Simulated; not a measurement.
The same silylene extrusion along the group B, Al, Ga.

Program: an electronic-structure code. Geometries: PBE0-D4/def2-TZVP. ΔE: electronic, gas phase. CBS: MP2 limit from def2 TZ/QZ plus the TZ coupled-cluster correction, frozen cores. This one scheme is used for every species. Functionals use def2-TZVPP. For Ga outer-core shells are correlated without core-valence functions, which leaves a few kJ/mol of doubt a bond. Scalar relativity is left out up to krypton. Each species was taken in one conformer, which may not be the lowest. Close contacts that the SMILES don't draw, and that count in the energies: S···Ga 2.84 Å in `[CH3][GaH][SiH2]S`.

```tsv
reaction	MP2/CBS(def2) (kJ/mol)	ωB97M-V (kJ/mol)
`CB[SiH2]S` → `CBS` + `[SiH2]`	193	170
`[CH3][AlH][SiH2]S` → `[CH3][AlH][SH]` + `[SiH2]`	184	161
`[CH3][GaH][SiH2]S` → `[CH3][GaH][SH]` + `[SiH2]`	215	193
```

(1) Give the CCSD(T)/CBS values in the same order. (Best estimate.)

Largest T1 diagnostic: 0.014, for `[SiH2]`.

## Answers

(1) The calculation gave: 177, 170, 198 kJ/mol.

Wall-clock times of runs on species here: PBE0-D4/def2-TZVP vibrational analysis (5 runs), 0.9 s to 2.7 min each. They ran on 2 threads of Arm Neoverse V2 (where recorded). Some shared hosts; development build.
